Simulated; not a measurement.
Te, configuration [Kr] 4d10 5s2 5p4. All-electron calculation, scalar-relativistic Kohn-Sham, LDA (Slater exchange, Perdew-Wang correlation), spin-polarised, spherical densities, point nucleus; open shells are filled with parallel spins first (spin-orbit coupling, left out, can overturn this in heavy ions). Program: a radial shooting solver on a logarithmic mesh with Libxc functionals.

Normalised radial functions P(r) = r R(r), r in bohr:

r         4p down  4d down  5p down
0.001118   0.0014   0.0000   0.0004
0.001291   0.0018   0.0000   0.0005
0.001491   0.0023   0.0000   0.0007
0.001736   0.0031   0.0000   0.0009
0.002004   0.0039   0.0000   0.0011
0.002315   0.0051   0.0000   0.0015
0.002673   0.0065   0.0000   0.0019
0.003088   0.0084   0.0001   0.0024
0.003566   0.0109   0.0001   0.0031
0.004151   0.0142   0.0001   0.0041
0.004794   0.0182   0.0002   0.0052
0.005537   0.0233   0.0003   0.0067
0.006394   0.0299   0.0005   0.0086
0.007384   0.0382   0.0007   0.0109
0.008528   0.0487   0.0011   0.0139
0.009928   0.0625   0.0017   0.0179
0.01147    0.0790   0.0025   0.0226
0.01324    0.0991   0.0036   0.0284
0.01529    0.1236   0.0053   0.0354
0.01766    0.1528   0.0078   0.0438
0.0204     0.1871   0.0114   0.0536
0.02356    0.2266   0.0166   0.0649
0.02742    0.2731   0.0243   0.0782
0.03167    0.3205   0.0347   0.0917
0.03658    0.3686   0.0490   0.1055
0.04224    0.4137   0.0685   0.1183
0.04878    0.4504   0.0944   0.1287
0.05634    0.4719   0.1283   0.1347
0.06559    0.4690   0.1739   0.1335
0.07574    0.4330   0.2274   0.1228
0.08748    0.3566   0.2905   0.1005
0.101      0.2357   0.3615   0.0654
0.1167     0.0715   0.4362   0.0179
0.1347    -0.1260   0.5076  -0.0390
0.1569    -0.3481   0.5683  -0.1023
0.1812    -0.5392   0.5984  -0.1559
0.2092    -0.6731   0.5876  -0.1919
0.2416    -0.7123   0.5228  -0.1989
0.279     -0.6283   0.3954  -0.1691
0.3223    -0.4127   0.2047  -0.1004
0.3752    -0.0626  -0.0546   0.0064
0.4333     0.3358  -0.3326   0.1225
0.5004     0.7305  -0.6100   0.2285
0.5779     1.0492  -0.8507   0.2979
0.6674     1.2357  -1.0221   0.3091
0.7708     1.2664  -1.1032   0.2518
0.8901     1.1560  -1.0900   0.1304
1.036      0.9364  -0.9886  -0.0470
1.197      0.6903  -0.8355  -0.2339
1.382      0.4586  -0.6569  -0.4099
1.596      0.2732  -0.4800  -0.5508
1.843      0.1448  -0.3249  -0.6406
2.129      0.0675  -0.2027  -0.6735
2.478      0.0259  -0.1119  -0.6507
2.862      0.0089  -0.0577  -0.5860
3.306      0.0025  -0.0266  -0.4942
3.818      0.0006  -0.0109  -0.3905
4.409      0.0001  -0.0039  -0.2882
5.092      0.0000  -0.0012  -0.1975
5.928      0.0000  -0.0003  -0.1212
6.846      0.0000  -0.0001  -0.0694
7.906      0.0000  0.0000  -0.0359
9.13       0.0000  0.0000  -0.0165

4p down: eigenvalue -114.05 eV, 2 radial nodes at r = 0.123, 0.384 bohr, <r> = 0.821 bohr, 90 % of the charge inside 1.20 bohr. 4d down: eigenvalue -41.508 eV, 1 radial node at r = 0.364 bohr, <r> = 0.971 bohr, 90 % of the charge inside 1.49 bohr. 5p down: eigenvalue -5.503 eV, 3 radial nodes at r = 0.122, 0.372, 0.998 bohr, <r> = 2.70 bohr, 90 % of the charge inside 4.13 bohr.

The run behind this needed 0.29 s of wall time on one thread (processor not recorded).
